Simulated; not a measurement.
Ag13C4O4⁻ (started as a model of: Ag13(CO)4). Charge -1, multiplicity 3. Geometry PBE-D4/def2-SVP, that of the charge -1 singlet.

Cartesian coordinates in Å:
```
Ag -0.001 0.000 0.000
Ag -0.589 0.893 -2.546
Ag 0.332 -1.931 -1.946
Ag -0.334 1.931 1.947
Ag 0.588 -0.892 2.547
Ag 2.248 1.005 1.274
Ag 2.073 0.290 -1.818
Ag -2.074 -0.290 1.820
Ag -2.250 -1.005 -1.275
Ag -0.713 -2.664 0.656
Ag 2.168 -1.801 0.293
Ag -2.170 1.801 -0.293
Ag 0.711 2.664 -0.655
C -1.079 1.810 -4.283
O -1.345 2.281 -5.306
C 0.660 -3.527 -3.147
O 0.831 -4.405 -3.882
C -0.664 3.528 3.147
O -0.838 4.406 3.881
C 1.085 -1.811 4.281
O 1.360 -2.283 5.302
```

In the def2 sets Ag takes a core potential; there is no spin–orbit coupling. Single mean-field runs in def2-SVP are fitted with def2-universal-jkfit. At PBE0-D4/def2-SVP a singlet of charge -1 lies 0.33 eV below the triplet at the same geometry.

(1) Estimate the α-spin orbital energies around the gap (eV) with PBE-D4/def2-SVP, PBE0-D4/def2-SVP.

## Answers

(1) 
```csv
orbital,PBE-D4/def2-SVP,PBE0-D4/def2-SVP
HOMO−5,-2.86,-3.66
HOMO−4,-2.74,-3.53
HOMO−3,-1.34,-1.60
HOMO−2,-1.33,-1.58
HOMO−1,-1.29,-1.58
HOMO,-0.71,-1.01
LUMO,-0.21,0.49
LUMO+1,-0.11,0.55
LUMO+2,0.00,0.71
LUMO+3,0.06,0.77
LUMO+4,0.29,1.08
LUMO+5,0.31,1.13
β HOMO,-1.23,-1.43
β LUMO,-1.06,-0.37
```

Wall-clock times with 21 atoms in the input: PBE-D4/def2-SVP single point, 8.5 s; PBE0-D4/def2-SVP single point, 11 s. They ran on one NVIDIA H100 GPU, with 2 threads of AMD EPYC 7R13. This isn't a like-for-like benchmark. The hosts and some GPUs were shared, and the program was a development build.
